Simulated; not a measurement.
Isolated molecules relaxed with PBE0-D4/def2-TZVP; ΔE leaves out vibrations. CCSD(T)/CBS is the MP2 limit (def2-TZVPP, def2-QZVPP) plus CCSD(T) − MP2 in def2-TZVPP, frozen cores. This one scheme is used for every species. DFT in def2-TZVPP. B3LYP here is the variant with VWN-RPA as its local correlation; programs differ in this. Each species was taken in one conformer, which may not be the lowest.

`BCB(N)[SiH3]` + `[SiH3]N[SiH3]` → `BN([SiH3])[SiH3]` + `CB(N)[SiH3]`  (ligand exchange at a B–C bond)

```json
{"level": "LDA (SPW92)", "ΔE (kJ/mol)": "-110.4", "difference from CCSD(T)/CBS": "0.0"}
{"level": "PBE-D4", "ΔE (kJ/mol)": "-107.4", "difference from CCSD(T)/CBS": "3.0"}
{"level": "BLYP-D4", "ΔE (kJ/mol)": "-112.5", "difference from CCSD(T)/CBS": "-2.1"}
{"level": "B3LYP-D4", "ΔE (kJ/mol)": "-112.4", "difference from CCSD(T)/CBS": "-2.0"}
{"level": "CAM-B3LYP-D4", "ΔE (kJ/mol)": "-112.8", "difference from CCSD(T)/CBS": "-2.4"}
{"level": "ωB97X-V", "ΔE (kJ/mol)": "-108.5", "difference from CCSD(T)/CBS": "1.9"}
{"level": "ωB97M-V", "ΔE (kJ/mol)": "-109.6", "difference from CCSD(T)/CBS": "0.8"}
{"level": "BLYP", "ΔE (kJ/mol)": "-111.0", "difference from CCSD(T)/CBS": "-0.6"}
{"level": "r2SCAN0", "ΔE (kJ/mol)": "-108.0", "difference from CCSD(T)/CBS": "2.4"}
{"level": "BHLYP", "ΔE (kJ/mol)": "-112.0", "difference from CCSD(T)/CBS": "-1.6"}
{"level": "MP2/def2-SVP", "ΔE (kJ/mol)": "-119.5", "difference from CCSD(T)/CBS": "-9.1"}
{"level": "CCSD(T)/def2-SVP", "ΔE (kJ/mol)": "-120.5", "difference from CCSD(T)/CBS": "-10.1"}
{"level": "HF/def2-TZVPP", "ΔE (kJ/mol)": "-112.2", "difference from CCSD(T)/CBS": "-1.8"}
{"level": "CCSD/def2-TZVPP", "ΔE (kJ/mol)": "-111.3", "difference from CCSD(T)/CBS": "-0.9"}
{"level": "CCSD(T)/def2-TZVPP", "ΔE (kJ/mol)": "-111.8", "difference from CCSD(T)/CBS": "-1.4"}
{"level": "CCSD/CBS(def2)", "ΔE (kJ/mol)": "-110.0", "difference from CCSD(T)/CBS": "0.4"}
{"level": "CCSD(T)/CBS", "ΔE (kJ/mol)": "-110.4", "difference from CCSD(T)/CBS": "0"}
```

Largest T1 diagnostic among the species: 0.013.

Leaving LDA and LC-ωPBE aside and taking each functional with its dispersion term where it has one, the values, not all of them listed here, spread over 7.8 kJ/mol, from BHLYP-D4 to revPBE-D4. LDA lies −3.7 kJ/mol from PBE without D4. At CCSD(T), def2-SVP lies −10.1 kJ/mol from the extrapolated value and def2-TZVPP −1.4 kJ/mol.

CCSD(T)/CBS has its own doubt, a few kJ/mol and more with outer-core shells, so smaller differences from it don't rank the levels.

Wall times of runs on species here (10 to 14 atoms): revPBE-D4/def2-TZVPP single point (4 runs), 1.5 to 4 s each; LC-wPBE/def2-TZVPP single point (4 runs), 2.2 to 4.6 s each; BHLYP-D4/def2-TZVPP single point (4 runs), 2.5 to 6 s each; B97M-V/def2-TZVPP single point (4 runs), 6 to 17 s each; MP2/def2-QZVPP single point (3 runs), 22 to 39 s each; PBE0-D4/def2-TZVP vibrational analysis (4 runs), 2.3 to 3.9 min each. They ran on 2 to 4 threads of various Arm Neoverse and Intel Xeon processors (where recorded). Some hosts were shared, so the times are rough. The program was a development build.
